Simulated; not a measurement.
The numbers below are computed, except where a source is named.
Eu III, configuration [Kr] 4d10 4f7 5s1 5p6 5d1 (not the ground configuration).

Code: a radial shooting solver on a logarithmic mesh with Libxc functionals. Model: Dirac Kohn-Sham, PBE, spin-unpolarised, spherical densities, finite nucleus; open shells fill j = l - 1/2 first; Fermi nuclear charge, rms radius 5.1115 fm.

Energy parts (hartree):
| part | energy |
|---|---|
| total | -10849.1690 |
| kinetic | 11794.7389 |
| electron-nucleus | -26585.2576 |
| Hartree | 4184.0666 |
| exchange-correlation | -242.7169 |

Orbitals (lengths in bohr, moments of r in powers of bohr; r(max) is where P^2 peaks):
orbital,occ.,eigenvalue (hartree),r(max),small-component weight
1s1/2,2,-1776.125,0.01420,5.50e-02
2s1/2,2,-292.0416,0.08072,1.21e-02
2p1/2,2,-277.1123,0.06107,1.22e-02
2p3/2,4,-253.2965,0.06680,1.13e-02
3s1/2,2,-64.73394,0.2291,3.82e-03
3p1/2,2,-58.28184,0.2162,3.76e-03
3p3/2,4,-53.42683,0.2283,3.52e-03
3d3/2,4,-42.25643,0.1818,3.40e-03
3d5/2,6,-41.19994,0.1852,3.33e-03
4s1/2,2,-13.34794,0.5279,1.20e-03
4p1/2,2,-10.85555,0.5330,1.13e-03
4p3/2,4,-9.78623,0.5589,1.04e-03
4d3/2,4,-5.68240,0.5689,8.81e-04
4d5/2,6,-5.49064,0.5773,8.58e-04
4f5/2,6,-0.72555,0.5904,4.81e-04
4f7/2,1,-0.70231,0.5955,4.72e-04
5s1/2,1,-2.24229,1.230,2.55e-04
5p1/2,2,-1.56354,1.342,2.03e-04
5p3/2,4,-1.41725,1.417,1.82e-04
5d3/2,1,-0.56276,1.907,8.36e-05
5d5/2,0,-0.55046,1.944,8.05e-05
6s1/2,0,-0.54374,3.122,4.51e-05
6p1/2,0,-0.40344,3.691,3.31e-05
6p3/2,0,-0.38374,3.871,3.09e-05

The highest occupied level is 5d3/2 at -15.313 eV. The electron density at the nucleus is 5.789e+05 e/bohr^3. The density falls to 0.001 e/bohr^3 at r = 3.76 bohr.

Run on one thread of a shared host, so times are rough (Arm Neoverse N1): 0.23 s of CPU time, 0.23 s wall, 14 iterations on 2299 mesh points.
